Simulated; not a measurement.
Calculated with an electronic-structure code (gas phase, PBE0-D4/def2-TZVP geometries, no zero-point term in ΔE). CCSD(T)/CBS is the MP2 limit (def2-TZVPP, def2-QZVPP) plus CCSD(T) − MP2 in def2-TZVPP, frozen cores. This one scheme is used for every species. Functionals use def2-TZVPP. B3LYP here is the variant with VWN-RPA as its local correlation; programs differ in this. For Ga outer-core shells are correlated without core-valence functions, which leaves a few kJ/mol of doubt a bond. Scalar relativity is left out up to krypton. One conformer a species, not always the lowest.

Reaction (formal exchange of groups at a C–O bond): `O[CH2][GaH2]` + ethylene → `C=C[CH2][GaH2]` + H₂O

`O[CH2][GaH2]`:

Z-matrix (Å, degrees):
```
C
Ga 1 1.994
O 1 1.431 2 100.1
H 1 1.096 2 112.8 3 -118.5
H 1 1.096 2 112.7 3 118.4
H 2 1.572 1 119.9 3 -88.1
H 2 1.572 1 119.9 3 88.1
H 3 0.960 1 109.4 2 179.7
```

`C=C`:

Z-matrix (Å, degrees):
```
C
C 1 1.323
H 1 1.085 2 121.7
H 1 1.085 2 121.7 3 -180.0
H 2 1.085 1 121.7 3 -0.0
H 2 1.085 1 121.7 3 -180.0
```

`C=C[CH2][GaH2]`:

Cartesian coordinates in Å:
```
C 0.772 0.811 0.940
C 0.456 0.690 -0.371
C -0.864 0.323 -0.889
Ga -0.368 -1.416 0.024
H 1.799 0.947 1.253
H 0.007 0.870 1.706
H 1.280 0.663 -1.082
H -1.711 0.760 -0.367
H -0.963 0.358 -1.968
H 0.675 -2.369 -0.640
H -1.083 -1.637 1.394
```

H₂O:

Cartesian coordinates in Å:
```
O 0.051 -0.306 -0.236
H 0.389 0.585 -0.352
H -0.441 -0.279 0.588
```

CCSD(T)/CBS gives -103.9 kJ/mol.

Problem. Another level gave -87.1 kJ/mol. Which?
A. r2SCANh/def2-TZVPP
B. CAM-B3LYP/def2-TZVPP
C. BLYP/def2-TZVPP
D. B3LYP-D4/def2-TZVPP

Solution. D. B3LYP-D4 -87.1, r2SCANh -104.3, BLYP -72.8, CAM-B3LYP -77.2 kJ/mol.

Largest T1 diagnostic among the species: 0.013.

From BLYP to BHLYP (50 % exact exchange), in def2-TZVPP and without D4, ΔE moves by −3.3 kJ/mol. In def2-TZVPP, CCSD(T) changes the Hartree–Fock value by −41.4 kJ/mol (the triples alone add −7.3 kJ/mol) and MP2 changes it by −57.2 kJ/mol.

CCSD(T)/CBS has its own doubt, a few kJ/mol and more with outer-core shells, so smaller differences from it don't rank the levels.

Wall times of runs on species here (3 to 11 atoms): PBE0-D4/def2-TZVPP single point (4 runs), 0.2 to 2.4 s each on 2 to 4 threads; CCSD(T)/def2-QZVPP single point (2 runs), 1.4 to 7 s each on 2 threads, plus one NVIDIA H100 GPU for one of the runs; MP2/def2-QZVPP single point (2 runs), 13 to 20 s each on 2 to 4 threads; PBE0-D4/def2-TZVP vibrational analysis (4 runs), 0.8 s to 2.1 min each on 2 to 4 threads. They ran on various AMD EPYC, Arm Neoverse and Intel Xeon processors (where recorded). Some hosts and some GPUs were shared, and the program was a development build.
